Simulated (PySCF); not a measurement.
PySCF was given this input:
```python
from pyscf import gto, scf, cc

mol = gto.M(
    atom='''
C    -0.541170    0.053534    0.000832
O     0.761767   -0.095889   -0.019756
H    -0.928677   -0.037737    1.042770
H    -0.817061    1.110293   -0.225599
H    -1.101380   -0.626646   -0.664113
''',
    basis='sto-3g',
    charge=0,
    spin=1,
    verbose=4,
)

mf = scf.UHF(mol)
mf.kernel()

mycc = cc.CCSD(mf)
mycc.iterative_damping = 0.8
mycc.kernel()
et = mycc.ccsd_t()
print('E(CCSD(T)) = %.10f' % (mycc.e_tot + et))
```

Q: Give the coupled-cluster correlation energy (without the perturbative part) at the level CCSD(T)/STO-3G in PySCF.

A: -0.0921 Eh

Q: What SCF-reference HOMO energy does CCSD(T)/STO-3G give?

A: -9.11 eV

These values belong to the state on which the SCF converged, which isn't shown to be the lowest.
